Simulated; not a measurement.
Problem. Po49+, 35 electrons, occupied as [Ar] 3d10 4s2 4p5. All-electron calculation, scalar-relativistic Kohn-Sham, LDA (Slater exchange, VWN5 correlation), spin-polarised, spherical densities, finite nucleus; open shells are filled with parallel spins first (spin-orbit coupling, left out, can overturn this in heavy ions); Fermi nuclear charge, rms radius 5.5628 fm. Program: a radial shooting solver on a logarithmic mesh with Libxc functionals. Some entries of the table are withheld. Estimate them.

orbital,occ.,eigenvalue (eV),<r^2> (bohr^2),r(max) (bohr)
1s up,1,-95706.84,0.0003361,0.009489
1s down,1,-95705.51,0.0003361,0.009489
2s up,1,-19369.58,0.005069,0.05527
2s down,1,-19368.76,0.005069,0.05527
2p up,3,-16913.62,0.004347,0.04621
2p down,3,-16912.52,0.004347,0.04621
3s up,1,-6532.443,0.03170,0.1549
3s down,1,-6531.259,0.03170,0.1549
3p up,3,-5828.377,0.03270,0.1551
3p down,3,-5827.073,0.03269,0.1551
3d up,5,-5154.007,0.02674,0.1258
3d down,5,-5152.815,0.02673,0.1258
4s up,1,-3096.097,0.1247,0.3285
4s down,1,-3091.863,0.1247,0.3284
4p up,3,-2833.083,0.1343,(1)
4p down,2,-2828.866,0.1343,(2)

Solution. 
(1) 4p up r(max) (bohr): 0.3405
(2) 4p down r(max) (bohr): 0.3404

Cost: the run behind this took 0.16 s (wall time) on one thread (processor not recorded).
